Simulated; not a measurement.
Reactions of C$_{2}$H$_{8}$OSi$_{2}$, SMILES `CC1(O)[SiH2][SiH2]1`.

Program: an electronic-structure code. Geometries: PBE0-D4/def2-TZVP. ΔE: electronic, gas phase. CBS: MP2 limit from def2 TZ/QZ plus the TZ coupled-cluster correction, frozen cores. This one scheme is used for every species, atoms too. For atomizations the MP2-based limit and the directly extrapolated one differ by several kJ/mol either way, and by 10 to 25 for some Ge, Se and Sn compounds, so smaller differences from it don't rank the levels. Double bonds are as drawn, so ΔE can hold a change between cis and trans. Functionals use def2-TZVPP. Open shells (•) are unrestricted, without spin–orbit coupling. Spin–orbit coupling would lower the free atoms: a little for C, O, Si. One conformer a species, not always the lowest.

| reaction | PBE0-D4 (kJ/mol) | ωB97M-V (kJ/mol) | r2SCAN-D4 (kJ/mol) | MP2/CBS(def2) (kJ/mol) | CCSD(T)/CBS(def2) (kJ/mol) |
| --- | --- | --- | --- | --- | --- |
| `CC1(O)[SiH2][SiH2]1` → `C=C[SiH2]O[SiH3]` | -292 | -330 | -313 | -342 | -337 |
| `CC1(O)[SiH2][SiH2]1` → `O/C=C/[SiH2][SiH3]` | -79 | -85 | -85 | -80 | -87 |
| `CC1(O)[SiH2][SiH2]1` → `O[Si@H]1C[C@@H]1[SiH3]` | -186 | -206 | -195 | -221 | -205 |
| `CC1(O)[SiH2][SiH2]1` → `C=C[SiH2][SiH2]O` | -191 | -209 | -201 | -217 | -219 |
| `CC1(O)[SiH2][SiH2]1` + H–F → `OC1(F)[SiH2][SiH2]1` + CH₄ | 25 | 21 | 15 | 50 | 37 |
| `CC1(O)[SiH2][SiH2]1` → `C=CO[SiH2][SiH3]` | -136 | -151 | -147 | -147 | -154 |
| `CC1(O)[SiH2][SiH2]1` + H₂ → `CC1[SiH2][SiH2]1` + H₂O | -123 | -122 | -118 | -131 | -128 |
| `CC1(O)[SiH2][SiH2]1` → `COC1[SiH2][SiH2]1` | 43 | 43 | 42 | 50 | 46 |
| `CC1(O)[SiH2][SiH2]1` → 2 C• + 8 H• + O• + 2 Si• | 4473 | 4482 | 4488 | 4515 | 4476 |
| `CC1(O)[SiH2][SiH2]1` → `O[SiH2]/C=C/[SiH3]` | -195 | -225 | -210 | -234 | -231 |

Largest T1 diagnostic: 0.015, for `OC1(F)[SiH2][SiH2]1`.

Wall-clock times of runs on species here (2 to 13 atoms): PBE0-D4/def2-TZVPP single point (14 runs), 0.05 to 12 s each; B97M-V/def2-TZVPP single point (10 runs), 0.15 to 23 s each; PBE0-D4/def2-TZVP relaxation (14 runs), 0.15 s to 3 min each; PBE0-D4/def2-TZVP vibrational analysis (10 runs), 0.15 s to 4.6 min each. They ran on 2 to 4 threads of various AMD EPYC, Arm Neoverse and Intel Xeon processors (where recorded). Some hosts were shared with other jobs. The program was a development build.
